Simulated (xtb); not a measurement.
xtb input (GFN1-xTB):

```bash
xtb mol.xyz --gfn 1 --sp --chrg 0 --uhf 1
```
mol.xyz:
```
13

C     -1.55364481     0.18472806     0.20260344
C     -0.56172745    -0.90153453     0.47540713
C      0.63354278    -0.01948338     0.28346519
C     -0.35075671     1.10833889    -0.15840770
N      1.59255528    -0.45090616    -0.73633612
H     -2.13461923     0.51483596     1.07201779
H     -2.26729897    -0.00367737    -0.60641601
H     -0.66023377    -1.95093463     0.72069776
H      1.12519854     0.22873018     1.23999417
H     -0.28278436     2.04227357     0.39805782
H     -0.26766294     1.30853319    -1.22479499
H      1.93548781    -1.38069350    -0.51955801
H      2.39954323     0.16498167    -0.74405393
```

Output:

```
-----------------------------------------------------------
     |                   =====================                   |
     |                           x T B                           |
     |                   =====================                   |
     |                         S. Grimme                         |
     |          Mulliken Center for Theoretical Chemistry        |
     |                    University of Bonn                     |
      -----------------------------------------------------------

   xtb is free software: you can redistribute it and/or modify it under
   the terms of the GNU Lesser General Public License as published by
   the Free Software Foundation, either version 3 of the License, or
   (at your option) any later version.

   xtb is distributed in the hope that it will be useful,
   but WITHOUT ANY WARRANTY; without even the implied warranty of
   MERCHANTABILITY or FITNESS FOR A PARTICULAR PURPOSE.  See the
   GNU Lesser General Public License for more details.

   Cite this work as:
   * C. Bannwarth, E. Caldeweyher, S. Ehlert, A. Hansen, P. Pracht,
     J. Seibert, S. Spicher, S. Grimme, WIREs Comput. Mol. Sci., 2020, 11,
     e01493. DOI: 10.1002/wcms.1493

   for GFN2-xTB:
   * C. Bannwarth, S. Ehlert and S. Grimme., J. Chem. Theory Comput., 2019,
     15, 1652-1671. DOI: 10.1021/acs.jctc.8b01176
   for GFN1-xTB:
   * S. Grimme, C. Bannwarth, P. Shushkov, J. Chem. Theory Comput., 2017,
     13, 1989-2009. DOI: 10.1021/acs.jctc.7b00118
   for GFN0-xTB:
   * P. Pracht, E. Caldeweyher, S. Ehlert, S. Grimme, ChemRxiv, 2019, preprint.
     DOI: 10.26434/chemrxiv.8326202.v1
   for GFN-FF:
   * S. Spicher and S. Grimme, Angew. Chem. Int. Ed., 2020, 59, 15665-15673.
     DOI: 10.1002/anie.202004239

   for ALPB and GBSA implicit solvation:
   * S. Ehlert, M. Stahn, S. Spicher, S. Grimme, J. Chem. Theory Comput.,
     2021, 17, 4250-4261. DOI: 10.1021/acs.jctc.1c00471

   for ddCOSMO and CPCM-X implicit solvation:
   * M. Stahn, S. Ehlert, S. Grimme, J. Phys. Chem. A,
     2023, XX, XXXX-XXXX. DOI: 10.1021/acs.jpca.3c04382

   for DFT-D4:
   * E. Caldeweyher, C. Bannwarth and S. Grimme, J. Chem. Phys., 2017,
     147, 034112. DOI: 10.1063/1.4993215
   * E. Caldeweyher, S. Ehlert, A. Hansen, H. Neugebauer, S. Spicher,
     C. Bannwarth and S. Grimme, J. Chem. Phys., 2019, 150, 154122.
     DOI: 10.1063/1.5090222
   * E. Caldeweyher, J.-M. Mewes, S. Ehlert and S. Grimme, Phys. Chem. Chem. Phys.
     2020, 22, 8499-8512. DOI: 10.1039/D0CP00502A

   for sTDA-xTB:
   * S. Grimme and C. Bannwarth, J. Chem. Phys., 2016, 145, 054103.
     DOI: 10.1063/1.4959605

   in the mass-spec context:
   * V. Asgeirsson, C. Bauer and S. Grimme, Chem. Sci., 2017, 8, 4879.
[...]
         ::                     SUMMARY                     ::
         :::::::::::::::::::::::::::::::::::::::::::::::::::::
         :: total energy             -15.876717915636 Eh    ::
         :: gradient norm              0.018925318200 Eh/a0 ::
         :: HOMO-LUMO gap              5.901868819123 eV    ::
         ::.................................................::
         :: SCC energy               -16.066924562314 Eh    ::
         :: -> electrostatic           0.018888324772 Eh    ::
         :: repulsion energy           0.194276806403 Eh    ::
         :: dispersion energy         -0.004070159725 Eh    ::
         :: halogen bond corr.         0.000000000000 Eh    ::
         :: add. restraining           0.000000000000 Eh    ::
         :: total charge               0.000000000000 e     ::
         :::::::::::::::::::::::::::::::::::::::::::::::::::::

           -------------------------------------------------
          |                Property Printout                |
           -------------------------------------------------

    * Orbital Energies and Occupations

         #    Occupation            Energy/Eh            Energy/eV
      -------------------------------------------------------------
         1        2.0000           -0.7458000             -20.2943
       ...           ...                  ...                  ...
         3        2.0000           -0.6174398             -16.8014
         4        2.0000           -0.6112512             -16.6330
         5        2.0000           -0.5742306             -15.6256
         6        2.0000           -0.5600736             -15.2404
         7        2.0000           -0.5484650             -14.9245
         8        2.0000           -0.5460747             -14.8594
         9        2.0000           -0.5195989             -14.1390
        10        2.0000           -0.4896141             -13.3231
        11        2.0000           -0.4840846             -13.1726
        12        2.0000           -0.4615403             -12.5592
        13        2.0000           -0.4510001             -12.2723
        14        2.0000           -0.4028714             -10.9627
        15        1.0000           -0.3321847              -9.0392 (HOMO)
        16                         -0.1152950              -3.1373 (LUMO)
        17                         -0.1076100              -2.9282
        18                         -0.0997443              -2.7142
Note: The following floating-point exceptions are signalling: IEEE_DENORMAL
normal termination of xtb
        19                         -0.0892459              -2.4285
        20                         -0.0779512              -2.1212
        21                         -0.0676699              -1.8414
        22                         -0.0435741              -1.1857
        23                         -0.0356177              -0.9692
        24                          0.0179329               0.4880
        25                          0.0273093               0.7431
        26                          0.0877427               2.3876
       ...                                ...                  ...
        36                          0.5524117              15.0319
      -------------------------------------------------------------
                  HL-Gap            0.2168897 Eh            5.9019 eV
             Fermi-level           -0.2956340 Eh           -8.0446 eV

  Mulliken/CM5 charges         n(s)   n(p)   n(d)
     1C    -0.03590 -0.13774   1.025  3.011  0.000
     2C    -0.09921 -0.15533   1.088  3.011  0.000
     3C     0.12861  0.11984   1.027  2.844  0.000
     4C    -0.06013 -0.16151   1.037  3.023  0.000
     5N    -0.48887 -0.93153   1.462  4.026  0.000
     6H     0.03052  0.08390   0.969  0.000  0.000
     7H     0.03483  0.08817   0.965  0.000  0.000
     8H     0.03077  0.08489   0.969  0.000  0.000
     9H     0.01769  0.08187   0.982  0.000  0.000
    10H     0.02147  0.07570   0.979  0.000  0.000
    11H     0.03494  0.09308   0.965  0.000  0.000
    12H     0.19427  0.38132   0.806  0.000  0.000
    13H     0.19101  0.37732   0.809  0.000  0.000

Wiberg/Mayer (AO) data.
largest (>0.10) Wiberg bond orders for each atom

 ---------------------------------------------------------------------------
     #   Z sym  total        # sym  WBO       # sym  WBO       # sym  WBO
 ---------------------------------------------------------------------------
     1   6 C    3.996 --     2 C    1.066     4 C    1.002     7 H    0.956
                             6 H    0.955
     2   6 C    3.272 --     1 C    1.066     3 C    1.051     8 H    0.978
     3   6 C    3.972 --     2 C    1.051     4 C    0.983     5 N    0.971
                             9 H    0.945
     4   6 C    3.995 --     1 C    1.002    10 H    0.985     3 C    0.983
                            11 H    0.983
     5   7 N    2.959 --     3 C    0.971    13 H    0.957    12 H    0.952
     6   1 H    1.009 --     1 C    0.955
     7   1 H    1.009 --     1 C    0.956
     8   1 H    1.000 --     2 C    0.978
     9   1 H    1.006 --     3 C    0.945
    10   1 H    1.007 --     4 C    0.985
    11   1 H    1.010 --     4 C    0.983
    12   1 H    0.974 --     5 N    0.952
    13   1 H    0.975 --     5 N    0.957
 ---------------------------------------------------------------------------

Topologies differ in total number of bonds
Writing topology from bond orders to xtbtopo.mol

 dipole moment from electron density (au)
     X       Y       Z
   0.4633   0.0930   0.5465  total (Debye):    1.836

           -------------------------------------------------
          | TOTAL ENERGY              -15.876717915636 Eh   |
          | GRADIENT NORM               0.018925318200 Eh/α |
          | HOMO-LUMO GAP               5.901868819123 eV   |
           -------------------------------------------------

------------------------------------------------------------------------
------------------------------------------------------------------------
 total:
 SCF:
```
